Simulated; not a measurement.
Results of a calculation; reference values are marked as such.
Species: Mg. Configuration: [Ne] 3s2 (the NIST ground configuration). Code: a radial shooting solver on a logarithmic mesh with Libxc functionals. Model: non-relativistic Kohn-Sham, revTPSS, spin-polarised, spherical densities, point nucleus; meta-GGA in the generalised Kohn-Sham scheme.

Local quantities along the radius. ELF = 1/(1 + alpha^2) is the electron localisation function; alpha = (tau - tau_W)/tau_unif compares the Pauli kinetic energy density with that of the uniform gas (summed over spins); r v_xc is r times the local exchange-correlation potential of spin up (hartree bohr, multiplicative part alone); s = |grad rho|/(2 (3 pi^2)^(1/3) rho^(4/3)) is the reduced gradient; 4 pi r^2 rho is in e/bohr.

r (bohr),ELF,alpha,r v_xc,s,4 pi r^2 rho
0.008826,1.000,0.007834,-0.2677,0.4033,0.8680
0.01003,1.000,0.008147,-0.2751,0.4072,1.089
0.0114,1.000,0.008519,-0.2834,0.4115,1.362
0.01285,1.000,0.008932,-0.2919,0.4162,1.672
0.01461,1.000,0.009460,-0.3019,0.4219,2.071
0.01647,1.000,0.01005,-0.3122,0.4280,2.517
0.01872,1.000,0.01082,-0.3242,0.4355,3.081
0.02111,1.000,0.01171,-0.3363,0.4436,3.700
0.02399,1.000,0.01288,-0.3503,0.4535,4.461
0.02727,1.000,0.01435,-0.3653,0.4649,5.329
0.03074,1.000,0.01610,-0.3802,0.4774,6.236
0.03494,1.000,0.01851,-0.3970,0.4927,7.289
0.0394,1.000,0.02147,-0.4134,0.5095,8.335
0.04478,0.999,0.02570,-0.4313,0.5303,9.478
0.05049,0.999,0.03110,-0.4484,0.5531,10.53
0.05738,0.998,0.03916,-0.4666,0.5815,11.56
0.06522,0.997,0.05088,-0.4844,0.6150,12.42
0.07353,0.996,0.06713,-0.5004,0.6517,13.01
0.08357,0.991,0.09359,-0.5162,0.6972,13.32
0.09423,0.983,0.1326,-0.5291,0.7463,13.27
0.1071,0.961,0.2002,-0.5396,0.8051,12.84
0.1207,0.915,0.3052,-0.5447,0.8635,12.10
0.1372,0.805,0.4925,-0.5418,0.9222,11.04
0.156,0.609,0.8011,-0.5256,0.9610,9.843
0.1759,0.399,1.227,-0.4966,0.9544,8.775
0.1999,0.245,1.756,-0.4544,0.8713,7.883
0.2254,0.185,2.097,-0.4374,0.7162,7.428
0.2561,0.195,2.034,-0.4985,0.5179,7.443
0.2888,0.271,1.639,-0.5760,0.3727,7.911
0.3282,0.426,1.160,-0.6509,0.2993,8.769
0.3731,0.605,0.8082,-0.7393,0.2975,9.768
0.4206,0.731,0.6060,-0.8463,0.3357,10.58
0.478,0.810,0.4836,-0.9397,0.3996,11.06
0.539,0.848,0.4230,-0.9491,0.4719,10.98
0.6126,0.865,0.3953,-0.9138,0.5598,10.29
0.6907,0.864,0.3961,-0.8788,0.6561,9.140
0.785,0.846,0.4267,-0.8457,0.7806,7.552
0.8922,0.799,0.5016,-0.8086,0.9369,5.819
1.006,0.705,0.6468,-0.7577,1.119,4.269
1.143,0.511,0.9780,-0.6769,1.347,2.872
1.289,0.269,1.650,-0.5926,1.545,1.896
1.465,0.102,2.964,-0.5192,1.603,1.223
1.652,0.057,4.081,-0.4265,1.362,0.8843
1.878,0.079,3.421,-0.4022,0.8895,0.7427
2.134,0.260,1.686,-0.6825,0.6185,0.7252
2.406,0.727,0.6124,-0.8678,0.6309,0.7321
2.735,0.961,0.2006,-0.6577,0.7314,0.7122
3.083,0.994,0.07603,-0.6684,0.8932,0.6547
3.504,0.999,0.02658,-0.6907,1.153,0.5478
3.951,1.000,0.009669,-0.6501,1.505,0.4175
4.49,1.000,0.003162,-0.5388,2.020,0.2753
5.104,1.000,0.0009622,-0.4395,2.723,0.1593
5.754,1.000,0.0002857,-0.3915,3.664,0.08514
6.54,1.000,0.00006850,-0.3610,5.219,0.03843
7.374,1.000,0.00001561,-0.3191,7.613,0.01594
8.381,1.000,2.732e-06,-0.2522,12.03,0.005293
9.449,1.000,4.464e-07,-0.1832,19.49,0.001585
10.74,1.000,5.164e-08,-0.1186,34.75,0.0003580

On this mesh the ELF has minima near r = 0.23, 1.7 bohr, which separate the shells, and maxima near 0.61 (0.86).

Self-consistent cycle (total energy in hartree, residual of the potential): 1: -199.772217, 2e+00; 2: -199.920461, 1e+00; 3: -200.006410, 2e-01; 4: -200.007665, 2e-02; 5: -200.007753, 1e-02; 6: -200.007770, 1e-03; 7: -200.007771, 1e-04; 8: -200.007771, 2e-04; 9: -200.007771, 2e-05; 10: -200.007771, 2e-05; 11: -200.007771, 1e-05; 12: -200.007771, 6e-07.

Cost: the run behind this needed 0.17 s of wall time on one thread (processor not recorded).
